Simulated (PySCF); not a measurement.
Dipole response of Po⁺ (polonium, charge +1)

[Xe] 4f14 5d10 6s2 6p3, high-spin 4S determinant. Computed with PySCF 2.14 in def2-QZVPPD with the def2 core potential (60 electrons) (8s7p5d4f1g, 91 functions), with a scalar-relativistic core potential. Coupled (time-dependent) response in atomic units; α is the mean over directions.

```csv
method,mean α (bohr³),C₆ (like pair),S(−4)
UHF,25.17,246.0,124.5
PBE,26.03,253.3,145.1
PBE0,25.43,247.2,133.7
```

S(−4) is the Cauchy moment in α(ω) = α(0) + S(−4) ω² + …

α(iu) at PBE:

```tsv
u (hartree)	α(iu) (bohr³)
0	26.03
0.0500	25.68
0.100	24.68
0.200	21.51
0.300	17.98
0.500	12.37
0.750	8.260
1.00	5.988
1.50	3.712
2.00	2.603
3.00	1.518
5.00	0.7011
```

A single London oscillator, α(iu) = α/(1 + u²/ω²), gives C₆ = (3/4) ω α². Matching the computed C₆ needs ω = 4 × 253.3 / (3 × 26.03²) = 0.498 hartree.

For an ion, C₆ is the dispersion term alone; charge-induced terms of lower order in 1/R come first.

Energies and moments cover only the electrons outside the core potential. Spin-orbit coupling, which splits the p, d and f shells strongly at this Z, is absent. Spin-orbit coupling is strong in this species (close to jj coupling), so the high-spin LS determinant is a model state, not a physical level.
